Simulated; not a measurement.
`O[SiH2]O[SiH](Cl)Cl` + `N[C](O)(F)[GeH3]` → `NC(O)(F)[SiH2]O` + `Cl[SiH](Cl)[O][GeH3]`  (redistribution)

Program: an electronic-structure code. Geometries: PBE0-D4/def2-TZVP. ΔE: electronic, gas phase. CCSD(T)/CBS adds triple-zeta CCSD(T) − MP2 to the extrapolated MP2 energy (def2 sets, frozen cores). Functionals use def2-TZVPP. B3LYP here is the variant with VWN-RPA as its local correlation; programs differ in this. For Ge outer-core shells are correlated without core-valence functions, which leaves a few kJ/mol of doubt a bond. Scalar relativity is left out up to krypton. Each species was taken in one conformer, which may not be the lowest.

```csv
level,ΔE (eV)
r2SCAN-D4,0.69
B3LYP,0.69
CCSD(T)/def2-TZVPP,0.70
SCS-MP2/def2-QZVPP,0.70
```

What does CCSD(T)/CBS give? (An estimate is asked.)

The program gave: +0.73 eV. The listed levels differ from it by -0.04, -0.04, -0.03, -0.03 eV.

Largest T1 diagnostic among the species: 0.012.

From PBE to PBE0 (25 % exact exchange), in def2-TZVPP and without D4, ΔE moves by +0.04 eV.

CCSD(T)/CBS has its own doubt, a few kJ/mol and more with outer-core shells, so smaller differences from it don't rank the levels.

Wall times of runs on species here: CCSD(T)/def2-TZVPP single point (4 runs), 8 s to 7.6 min each. They ran on 2 to 4 threads of various AMD EPYC, Arm Neoverse and Intel Xeon processors, plus one NVIDIA H100 GPU for one of the runs. Shared hosts and GPUs; development build.
